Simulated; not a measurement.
Values are calculated unless marked as measured or tabulated.
Species: At3+. Configuration: [Hg] 6p2.

Level of theory: Dirac Kohn-Sham, XLYP, spin-unpolarised, spherical densities, finite nucleus; open shells are shared between the two j in proportion to 2j + 1; Fermi nuclear charge, rms radius 5.5391 fm (a radial shooting solver on a logarithmic mesh with Libxc functionals).

Energy parts (hartree):
| part | energy |
|---|---|
| total | -22919.7438 |
| kinetic | 27022.6722 |
| electron-nucleus | -58190.9420 |
| Hartree | 8665.4977 |
| exchange-correlation | -416.9718 |

Orbitals (lengths in bohr, moments of r in powers of bohr; <r^-3> diverges for s and p1/2; r(max) is where P^2 peaks; r(90%) holds 90 % of the orbital's charge):
| orbital | occ. | eigenvalue (hartree) | r(max) | <r^-3> | r(90%) | <1/r> |
|---|---|---|---|---|---|---|
| 1s1/2 | 2 | -3517.496 | 0.009301 | - | 0.0281 | 107.2 |
| 2s1/2 | 2 | -638.0524 | 0.05456 | - | 0.100 | 26.67 |
| 2p1/2 | 2 | -613.9898 | 0.03964 | - | 0.0872 | 26.64 |
| 2p3/2 | 4 | -518.4172 | 0.04770 | 26580 | 0.0995 | 20.80 |
| 3s1/2 | 2 | -156.4881 | 0.1536 | - | 0.244 | 9.767 |
| 3p1/2 | 2 | -145.5089 | 0.1428 | - | 0.235 | 9.681 |
| 3p3/2 | 4 | -123.9652 | 0.1590 | 6371 | 0.259 | 8.150 |
| 3d3/2 | 4 | -105.9610 | 0.1231 | 1123 | 0.233 | 8.052 |
| 3d5/2 | 6 | -101.4300 | 0.1274 | 901.7 | 0.239 | 7.719 |
| 4s1/2 | 2 | -37.68945 | 0.3440 | - | 0.521 | 4.163 |
| 4p1/2 | 2 | -32.85768 | 0.3408 | - | 0.527 | 4.055 |
| 4p3/2 | 4 | -27.47659 | 0.3733 | 1601 | 0.577 | 3.526 |
| 4d3/2 | 4 | -19.61308 | 0.3631 | 259.0 | 0.595 | 3.335 |
| 4d5/2 | 6 | -18.60957 | 0.3728 | 202.8 | 0.611 | 3.218 |
| 4f5/2 | 6 | -8.36202 | 0.3253 | 46.54 | 0.653 | 2.906 |
| 4f7/2 | 8 | -8.12326 | 0.3297 | 43.95 | 0.662 | 2.862 |
| 5s1/2 | 2 | -7.92849 | 0.7369 | - | 1.12 | 1.771 |
| 5p1/2 | 2 | -6.19856 | 0.7671 | - | 1.20 | 1.654 |
| 5p3/2 | 4 | -5.09917 | 0.8416 | 323.7 | 1.32 | 1.460 |
| 5d3/2 | 4 | -2.63048 | 0.9489 | 38.46 | 1.62 | 1.203 |
| 5d5/2 | 6 | -2.48472 | 0.9767 | 29.53 | 1.67 | 1.160 |
| 6s1/2 | 2 | -1.72972 | 1.678 | - | 2.64 | 0.7027 |
| 6p1/2 | 0.666667 | -1.29866 | 1.881 | - | 3.04 | 0.6098 |
| 6p3/2 | 1.33333 | -1.14486 | 2.084 | 45.07 | 3.35 | 0.5450 |

The highest occupied level is 6p3/2 at -31.153 eV. The electron density at the nucleus is 3.506e+06 e/bohr^3. For comparison, the ionisation energy in NIST's Atomic Spectra Database is 39.650 eV (semi-empirical). In exact Kohn-Sham theory the highest level is minus the ionisation energy, but local and semilocal functionals leave it too shallow, through self-interaction and a potential that decays too fast; potentials with the right tail come closer.

Beside tabulated values, note that spin-unpolarised runs miss the spin-polarisation part of the exchange energy of open shells.

Timing: the calculation behind this needed 0.17 s of wall time on one thread of Arm Neoverse V2. The host was shared with other jobs, which can slow a run.
